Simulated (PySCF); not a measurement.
Unknown compound

Molecular formula: C$_{5}$H$_{8}$OSi. Simulated spectra:

1H NMR (400 MHz, computed): δ 6.86 (br s, 1H), 5.95 (br s, 1H), 5.95 (br s, 1H), 5.34 (s, 2H), 5.22 (br s, 1H), 5.12 (s, 2H).

13C{1H} NMR (computed): δ 154.0 (C), 148.6 (C), 130.0 (CH2), 107.2 (CH2), 77.4 (CH2).

Computational details: NMR shieldings at PBE0/pcSseg-1/GIAO, structure optimised with GFN2-xTB, in PySCF (single conformer, gas phase, no relativistic terms, rapidly exchanging positions averaged).

Shifts are taken against calculated references (same method and geometry level): TMS for 1H (σ = 31.72 ppm), 13C (σ = 186.93 ppm).

Which of these isomers gave the spectra?
A. C=C1C=CO[SiH2]C1
B. C[SiH2]CC#CC=O
C. [SiH3]Cc1ccoc1
D. C=C1[SiH2]OC=C1C
E. C=C1CC=C[SiH2]O1
F. C=C1CO[SiH2]C1=C

Results:

F. 

- The formula gives 3 degrees of unsaturation (1 ring in the answer).
- 5 carbon signals for 5 carbons: no two carbons are equivalent.
- Carbon types of the structure: 2 × C, 3 × CH2, leaving 2 H on heteroatoms.
- δC 154.0, 148.6: fully substituted alkene carbon; as expected for a trigonal carbon in a double bond.
- δC 130.0, 107.2: terminal =CH2 carbon; an sp2 carbon of a C=C bond.
- δC 77.4: allylic sp3 CH2 bonded to O; deshielded by the electronegative neighbour.
- δH 6.86, 5.95, 5.95, 5.22: hydrogen on a terminal =CH2 carbon; olefinic region.
- δH 5.12: hydrogen on an allylic sp3 CH2 bonded to O; its carbon carries O, hence the downfield position.

The others: C[SiH2]CC#CC=O would give 4 signals for carbon-bound and other non-exchanging H, not 6; [SiH3]Cc1ccoc1 would give 5 signals for carbon-bound and other non-exchanging H, not 6; C=C1CC=C[SiH2]O1 has carbons computed at 160.7, 156.4, 130.3, 96.2, 38.7, with a different DEPT pattern; C=C1C=CO[SiH2]C1 has carbons computed at 150.4, 143.9, 118.6, 114.2, 19.1, with a different DEPT pattern; C=C1[SiH2]OC=C1C would give 5 signals for carbon-bound and other non-exchanging H, not 6.

Shifts are as computed. Against solution values, carbons near 30 ppm lie about +3 ppm off and those near 130 ppm about +5 ppm. Of 1309 compounds with measured shifts, 239 miss one by over three times the rms of a fit or turn the order of signals round; such compounds aren't used in these exercises. No couplings were computed; multiplicities are counted from neighbouring protons, with m where these are inequivalent, close in shift, in a saturated or five-membered ring or joined by F or P, and br s for small geminal =CH2 splittings.

Cost: 6 timed runs behind this (PBE0/pcSseg-1 NMR shielding; inputs of 15 atoms) took 15 to 65 s of wall time each (median 28 s), on one thread of various AMD EPYC, Arm Neoverse and Intel Xeon processors (where recorded). Some hosts were shared with other jobs, which can slow a run.
